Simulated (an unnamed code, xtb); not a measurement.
Breaking the C3–H5 bond in C2H6Mg (SMILES C[CH2][MgH]) (multiplicity 1 held, fragments rigid). Energies count from the point at 1.097 Å.
Geometry at that point (charge 0, multiplicity 1):
```xyz
9

Mg    -0.1443     0.3313     1.3937
H     -0.3373     1.1905     2.8557
C      0.0933    -0.7191    -0.4142
C      0.1315     0.1361    -1.6926
H     -0.7157    -1.4553    -0.4913
H      1.0112    -1.3150    -0.3458
H      0.9553     0.8554    -1.6784
H     -0.7876     0.7138    -1.8253
H      0.2569    -0.4673    -2.5988
```

| level | energy at R = 3.509 Å (eV) | cost |
|---|---|---|
| GFN2-xTB | 4.732 | - |
| R-HF/def2-SVP | 7.100 | - |
| U-HF/def2-SVP | 3.560 | - |
| R-MP2/def2-SVP | 6.358 | - |
| U-MP2/def2-SVP | 4.518 | - |
| R-SCS-MP2/def2-SVP | 6.122 | - |
| U-SCS-MP2/def2-SVP | 4.553 | - |
| R-CCSD/def2-SVP | 5.066 | - |
| U-CCSD/def2-SVP | 4.491 | - |
| R-CCSD(T)/def2-SVP | 3.517 | - |
| U-CCSD(T)/def2-SVP | 4.516 | - |
| CASSCF(2,2)/def2-SVP | 4.051 | - |
| SC-NEVPT2 on CASSCF(2,2)/def2-SVP | 4.435 | ×1 |
| FIC-NEVPT4(SD) on CASSCF(2,2)/def2-SVP | 4.472 | ×1 |
| FIC-MRCISD on CASSCF(2,2)/def2-SVP | 4.434 | - |
| FIC-MRCISD+Q on CASSCF(2,2)/def2-SVP | 4.481 | ×2 |

The rows run from 3.517 (R-CCSD(T)/def2-SVP) to 7.100 eV (R-HF/def2-SVP). At this stretched bond R-CCSD (5.066 eV) ends too high and R-CCSD(T) (3.517 eV) falls too low, which is a failure of restricted coupled cluster and not the bond's true energy: U-CCSD, U-CCSD(T) and the NEVPT and MRCI levels give 4.434 to 4.516 eV. In def2-SVP the value moves U-HF 3.560, U-MP2 4.518, U-CCSD 4.491, U-CCSD(T) 4.516, a shift of 0.956 from U-HF to U-CCSD(T).

R- and RO- levels are restricted; in cc, def2 and unpolarised 6-31G sets they are followed outwards from rest. U- levels take the lowest unrestricted solution at each point, which mixes spins at long bonds. Active spaces are followed from a long bond inwards. Levels need not reach the same state.

Cores are frozen in the correlated methods.

Doubts at one or more of the structures used: a restricted determinant that unrestricted orbitals would lower (R-HF/def2-SVP, R-MP2/def2-SVP, R-SCS-MP2/def2-SVP, R-CCSD/def2-SVP, R-CCSD(T)/def2-SVP); a spin-contaminated determinant (U-HF/def2-SVP, U-MP2/def2-SVP, U-SCS-MP2/def2-SVP, U-CCSD/def2-SVP, U-CCSD(T)/def2-SVP); other coupled-cluster roots lie near (R-CCSD/def2-SVP, R-CCSD(T)/def2-SVP); T1 above 0.05 (R-CCSD/def2-SVP, R-CCSD(T)/def2-SVP).

Programs: unnamed code; xtb for the GFN methods. Values without a source in brackets are computed. The GFN methods have no spin term and hold the electronic entropy of 300 K.

Costs are rough ratios of core time to FIC-NEVPT4(SD) on CASSCF(2,2)/def2-SVP (about 2.3 s over the structures, on one shared machine); a dash marks a level with no comparable run of its own.
